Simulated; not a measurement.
# Four-centre ligand exchange

Start structure (Si₅H₁₃I, singlet), relaxed at PBE0-D4/def2-TZVP:

```
19
angstrom
Si 1.2117 -3.1692 1.1226
I 2.7907 -2.6019 -0.6486
H 1.4713 0.4974 0.4197
Si 0.1396 0.9104 -0.1077
Si 0.3290 3.0048 -1.1286
Si -1.3889 1.0528 1.6551
Si -0.6440 -0.6340 -1.6781
H 0.5597 -1.9217 1.5830
H 0.2093 -4.1098 0.5733
H 1.9669 -3.7988 2.2303
H -1.0008 3.4185 -1.6526
H 1.2913 2.9541 -2.2621
H 0.7934 4.0273 -0.1525
H -1.5673 -0.2700 2.3139
H -0.9304 2.0323 2.6770
H -2.7078 1.4978 1.1290
H 0.2683 -0.7375 -2.8465
H -0.8156 -1.9835 -1.0742
H -1.9768 -0.1693 -2.1530
```

The step: Si₄H₁₀ ([SiH3][SiH]([SiH3])[SiH3]) + SiH₃I ([SiH3][I]) → Si₅H₁₂ ([SiH3][Si]([SiH3])([SiH3])[SiH3]) + HI; bonds formed: Si1–Si4, I2–H3; bonds broken: Si1–I2, H3–Si4. Program: an electronic-structure code. Basis: def2-TZVPP and def2-QZVPP. Cores are frozen in the correlated methods. Filled d shells of the heavier atoms are correlated. Core potentials replace the inner electrons of the atoms past krypton. The def2 sets are not built for correlating such inner shells, so the correlated values are less sure here. Extrapolation: Hartree–Fock as exp(−7.88 √X), correlation as X^−2.97. Energies below are by CCSD(T) at an estimated basis limit (MP2 extrapolated from triple and quadruple zeta, plus CCSD(T) − MP2 in triple zeta).

**Question.** What are the electronic barrier and the energy of the step, from the start structure to the end structure? (An estimate is asked for; the value comes from the calculation.)

**Answer.** By the calculation: Barrier 46.57 kcal/mol; step energy 16.40 kcal/mol (uphill); reverse barrier, their difference, 30.16 kcal/mol. Barrier and step energy count from the start structure, the reverse barrier from the end structure.

The saddle point: One imaginary mode of 374i cm⁻¹.
```csv
pair,start (Å),saddle (Å),end (Å)
Si1–Si4,4.39,2.64,2.34
I2–H3,3.53,2.28,1.61
Si1–I2,2.44,3.08,4.10
H3–Si4,1.49,1.69,5.40
```

Zero-point energy (harmonic, PBE0-D4): ZPE is 68.65 kcal/mol at the start and 67.84 kcal/mol at the saddle, so the barrier goes from 46.57 to 45.76 kcal/mol.

The T1 diagnostic stays at or below 0.015.

Labels in which every atom is bracketed show which atoms are joined, not bond orders.

For scale, one of the runs: CCSD(T)/def2-TZVPP, 442 basis functions, launched by `dft run in.yaml --threads 4 --pin off --events-out ev --progress --plain --max-ram 41984MiB --backend cuda --devices 0, --max-vram 37GiB`. Time: 25 s of wall clock on 4 CPU threads of an AMD EPYC 7R13 and a share of one NVIDIA H100; the host was shared. Peak host memory: 1.2 GiB.
